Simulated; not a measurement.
Consider the ligand exchange at the Si–O bond: `[SiH3][O][GeH]` + `CS[Si]O` → `CS[Si]O[SiH3]` + `[OH][GeH]`.

Isolated molecules relaxed with PBE0-D4/def2-TZVP; ΔE leaves out vibrations. CBS: MP2 limit from def2 TZ/QZ plus the TZ coupled-cluster correction, frozen cores. This one scheme is used for every species. DFT in def2-TZVPP. For Ge outer-core shells are correlated without core-valence functions, which leaves a few kJ/mol of doubt a bond. Scalar relativity is left out up to krypton. One conformer a species, not always the lowest.

```csv
level,ΔE (eV)
ωB97X-V,0.01
ωB97M-V,0.01
B2PLYP,0.00
SCS-MP2/def2-TZVPP,0.00
CCSD/def2-TZVPP,0.00
HF/def2-QZVPP,0.05
SCS-MP2/def2-QZVPP,0.01
MP2/CBS(def2),0.01
```

Question: What does CCSD(T)/CBS give? (An estimate is asked.)

Answer: Computed: 0.00 eV. The listed levels differ from it by 0.01, 0.01, 0.00, 0.00, 0.00, 0.05, 0.01, 0.01 eV.

Largest T1 diagnostic among the species: 0.016.

The D4 term adds −0.03 eV with B3LYP and −0.02 eV with PBE0; it sums over pairs of atoms, weighted by their polarisabilities, and B3LYP, whose exchange is more repulsive, gets the larger term. In def2-TZVPP, CCSD(T) changes the Hartree–Fock value by −0.06 eV (the triples alone add −0.01 eV) and MP2 changes it by −0.05 eV.

B3LYP here is the variant with VWN-RPA as its local correlation; programs differ in this.

CCSD(T)/CBS has its own doubt, a few kJ/mol and more with outer-core shells, so smaller differences from it don't rank the levels.

Wall-clock times of runs on species here (4 to 11 atoms): PBE0-D4/def2-TZVPP single point (4 runs), 1.1 to 2.9 s each; wB97M-V/def2-TZVPP single point (4 runs), 3.1 to 8.5 s each; MP2/def2-QZVPP single point (2 runs), 17 to 20 s each; PBE0-D4/def2-TZVP vibrational analysis (3 runs), 14 s to 2.1 min each. They ran on 2 to 4 threads of AMD EPYC 7R13 or Intel Xeon Platinum 8488C (where recorded). Some hosts were shared, so the times are rough. The program was a development build.
